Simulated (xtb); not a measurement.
xtb input:

```bash
xtb mol.xyz --gfn 2 --sp --chrg 1 --uhf 1
```
mol.xyz:
```
11

C     -2.16335249     0.35232448    -0.16745076
C     -0.83891482    -0.25572937     0.22672213
O      0.20763316     0.52697495    -0.40079127
C      1.46238545     0.13430999    -0.16368511
O      1.79441211    -0.79772116     0.51464339
H     -2.29552188     0.33182348    -1.24973480
H     -2.97706993    -0.21379682     0.28890079
H     -2.23354794     1.38701309     0.16977300
H     -0.68235599    -0.23859572     1.30595256
H     -0.74407761    -1.28948927    -0.10777591
H      2.15550233     0.80358432    -0.69145009
```

Which total energy does the run end on?

-17.05920 Eh (GFN2-xTB).
